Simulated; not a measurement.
All-electron atom: neutral actinium in [Rn] 6d1 7s2 (the NIST ground configuration).

Method: Dirac Kohn-Sham, PBEsol, spin-unpolarised, spherical densities, finite nucleus; open shells are shared between the two j in proportion to 2j + 1; Fermi nuclear charge, rms radius 5.6697 fm; computed with a radial shooting solver on a logarithmic mesh with Libxc functionals.

Energy parts (hartree):
| part | energy |
|---|---|
| total | -25766.9895 |
| kinetic | 30990.6258 |
| electron-nucleus | -66000.0705 |
| Hartree | 9686.2776 |
| exchange-correlation | -443.8224 |

Orbitals (lengths in bohr, moments of r in powers of bohr; <r^-3> diverges for s and p1/2; r(90%) holds 90 % of the orbital's charge):
| orbital | occ. | eigenvalue (hartree) | <1/r> | <r^4> | r(90%) | <r^-3> |
|---|---|---|---|---|---|---|
| 1s1/2 | 2 | -3921.971 | 115.6 | 2.339e-07 | 0.0265 | - |
| 2s1/2 | 2 | -723.3415 | 29.02 | 0.00003226 | 0.0939 | - |
| 2p1/2 | 2 | -697.3665 | 29.00 | 0.00001860 | 0.0815 | - |
| 2p3/2 | 4 | -578.0131 | 21.93 | 0.00003336 | 0.0945 | 31320 |
| 3s1/2 | 2 | -180.3362 | 10.59 | 0.001151 | 0.228 | - |
| 3p1/2 | 2 | -168.4019 | 10.51 | 0.0009808 | 0.220 | - |
| 3p3/2 | 4 | -141.1526 | 8.647 | 0.001503 | 0.244 | 7656 |
| 3d3/2 | 4 | -121.7838 | 8.551 | 0.0009606 | 0.219 | 1358 |
| 3d5/2 | 6 | -116.1591 | 8.162 | 0.001087 | 0.226 | 1064 |
| 4s1/2 | 2 | -44.77780 | 4.534 | 0.02387 | 0.484 | - |
| 4p1/2 | 2 | -39.43422 | 4.427 | 0.02451 | 0.488 | - |
| 4p3/2 | 4 | -32.45057 | 3.784 | 0.03636 | 0.539 | 1979 |
| 4d3/2 | 4 | -23.80810 | 3.600 | 0.03913 | 0.551 | 326.3 |
| 4d5/2 | 6 | -22.51297 | 3.463 | 0.04374 | 0.566 | 249.2 |
| 4f5/2 | 6 | -11.18399 | 3.180 | 0.05060 | 0.587 | 59.83 |
| 4f7/2 | 8 | -10.85778 | 3.129 | 0.05348 | 0.595 | 56.22 |
| 5s1/2 | 2 | -9.59872 | 1.982 | 0.4606 | 1.01 | - |
| 5p1/2 | 2 | -7.58221 | 1.869 | 0.5670 | 1.07 | - |
| 5p3/2 | 4 | -6.01206 | 1.634 | 0.8532 | 1.18 | 442.7 |
| 5d3/2 | 4 | -3.06313 | 1.403 | 1.580 | 1.38 | 58.29 |
| 5d5/2 | 6 | -2.83593 | 1.353 | 1.792 | 1.43 | 43.89 |
| 6s1/2 | 2 | -1.48280 | 0.8252 | 11.88 | 2.28 | - |
| 6p1/2 | 2 | -0.92335 | 0.7242 | 20.24 | 2.61 | - |
| 6p3/2 | 4 | -0.67594 | 0.6283 | 33.99 | 2.97 | 67.30 |
| 6d3/2 | 0.4 | -0.09200 | 0.3772 | 376.4 | 5.40 | 3.729 |
| 6d5/2 | 0.6 | -0.07805 | 0.3557 | 481.6 | 5.73 | 2.619 |
| 7s1/2 | 2 | -0.14597 | 0.2899 | 678.9 | 6.29 | - |

The highest occupied level is 6d5/2 at -2.124 eV. The electron density at the nucleus is 4.839e+06 e/bohr^3. The density falls to 0.001 e/bohr^3 at r = 5.55 bohr.

Timing: the run behind this needed 0.25 s of wall time on one thread (processor not recorded).
